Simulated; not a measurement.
Eu2+, configuration [Xe] 4f7.

Method: scalar-relativistic Kohn-Sham, PBEsol, spin-unpolarised, spherical densities, point nucleus; computed with a radial shooting solver on a logarithmic mesh with Libxc functionals.

Energy parts (eV):
total: -294962.52
kinetic: 316005.94
electron-nucleus: -718272.76
Hartree: 113779.12
exchange-correlation: -6474.81

Orbitals (lengths in bohr, moments of r in powers of bohr; r(max) is where P^2 peaks; r(90%) holds 90 % of the orbital's charge):
orbital,occ.,eigenvalue (eV),<r^2>,r(90%),<r>,r(max)
1s,2,-48364.49,0.0006795,0.0404,0.02232,0.01420
2s,2,-7953.573,0.01069,0.147,0.09514,0.08057
2p,6,-7088.454,0.008594,0.137,0.08391,0.06514
3s,2,-1760.374,0.07121,0.366,0.2497,0.2289
3p,6,-1491.191,0.07134,0.371,0.2481,0.2245
3d,10,-1131.231,0.06004,0.352,0.2260,0.1838
4s,2,-359.9508,0.3619,0.813,0.5662,0.5273
4p,6,-271.4119,0.4091,0.872,0.5996,0.5504
4d,10,-148.1184,0.4974,0.984,0.6545,0.5732
5s,2,-58.2712,2.138,1.99,1.379,1.233
5p,6,-37.2890,2.960,2.37,1.615,1.403
4f,7,-16.1758,1.234,1.68,0.9549,0.5926

The highest occupied level is 4f at -16.176 eV. The density falls to 0.001 e/bohr^3 at r = 3.49 bohr. For comparison, the ionisation energy in NIST's Atomic Spectra Database is 24.84 eV (semi-empirical). In exact Kohn-Sham theory the highest level is minus the ionisation energy, but local and semilocal functionals leave it too shallow, through self-interaction and a potential that decays too fast; potentials with the right tail come closer.

Beside tabulated values, note that spin-unpolarised runs miss the spin-polarisation part of the exchange energy of open shells.

Run time: the calculation behind this needed 0.1 s of wall time on one thread (processor not recorded).
